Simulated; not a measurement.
Nb2+, configuration [Ar] 3d10 4s1 4p6 4d3 5p1 (not the ground configuration).

All-electron calculation, Dirac Kohn-Sham, BLYP, spin-unpolarised, spherical densities, point nucleus; open shells fill j = l - 1/2 first. Program: a radial shooting solver on a logarithmic mesh with Libxc functionals.

Energy parts (hartree):
total: -3817.46932
kinetic: 3951.82854
electron-nucleus: -9182.48895
Hartree: 1531.69595
exchange-correlation: -118.50486

Orbitals (lengths in bohr, moments of r in powers of bohr):
| orbital | occ. | eigenvalue (hartree) | <r> |
|---|---|---|---|
| 1s1/2 | 2 | -692.0421 | 0.03609 |
| 2s1/2 | 2 | -97.64078 | 0.1577 |
| 2p1/2 | 2 | -89.70100 | 0.1346 |
| 2p3/2 | 4 | -86.17857 | 0.1391 |
| 3s1/2 | 2 | -17.10684 | 0.4430 |
| 3p1/2 | 2 | -14.11778 | 0.4385 |
| 3p3/2 | 4 | -13.54673 | 0.4490 |
| 3d3/2 | 4 | -8.26518 | 0.4305 |
| 3d5/2 | 6 | -8.15878 | 0.4340 |
| 4s1/2 | 1 | -3.04585 | 1.138 |
| 4p1/2 | 2 | -2.19991 | 1.243 |
| 4p3/2 | 4 | -2.11664 | 1.271 |
| 4d3/2 | 3 | -0.88461 | 1.708 |
| 4d5/2 | 0 | -0.87576 | 1.721 |
| 5p1/2 | 1 | -0.52896 | 3.392 |
| 5p3/2 | 0 | -0.51780 | 3.454 |

The highest occupied level is 5p1/2 at -14.394 eV. The configuration is held as typed, so some empty levels lie below it. Summed over all electrons, <r^2> = 39.94 bohr^2, which gives a Langevin (diamagnetic) susceptibility term of -31.6 x 10^-6 cm^3/mol.

Run time: the run behind this took 0.11 s of wall time on one thread (processor not recorded).
